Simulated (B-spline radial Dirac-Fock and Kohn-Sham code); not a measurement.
# Kohn-Sham estimates against Dirac-Fock for the levels of Sg³⁶⁺

System: seaborgium as Sg³⁶⁺ in the configuration [Xe] 4f14 5d2 (predicted ground configuration).

The density-functional columns are spherical, spin-unpolarised Dirac-Kohn-Sham results without Breit or QED terms: −ε is minus the orbital energy of the initial state and ΔSCF the difference of two total energies. The reference in the last column comes from multi-electron Dirac-Fock with separately optimised hole states, Breit and Lamb-shift corrections added in first order. All numbers are from a B-spline atomic structure program, in eV; a selection of levels is shown. For the 1s level of heavy atoms much of the gap between ΔSCF and the reference is the Breit and QED part, -1229.8 eV here; for other levels the error of the functional can be larger.

```
level    LDA −ε  LDA ΔSCF  Dirac-Fock
   1s  166181.5  167195.2    165944.7
   2s   33831.9   34046.8     34026.9
2p1/2   32911.2   33195.1     32995.3
2p3/2   24948.0   25148.5     25125.2
   3s    9768.0    9844.6      9919.2
3p1/2    9327.5    9410.4      9444.6
3p3/2    7421.3    7490.3      7546.4
3d3/2    6729.4    6810.4      6826.8
3d5/2    6381.0    6457.9      6483.8
   4s    3497.9    3538.2      3593.6
4p1/2    3287.2    3328.1      3368.5
4p3/2    2746.2    2782.6      2826.5
4d3/2    2415.6    2452.9      2477.6
4d5/2    2322.1    2358.4      2384.0
4f5/2    1889.5    1928.4      1929.6
4f7/2    1862.1    1900.4      1903.0
   5s    1623.4    1647.1      1654.7
5p1/2    1528.3    1551.7      1547.3
5p3/2    1352.2    1373.1      1372.5
   5d    1187.8    1207.9      1204.8
```

Values without a named source are computed, but for edge energies of neutral atoms, which are taken from tables.
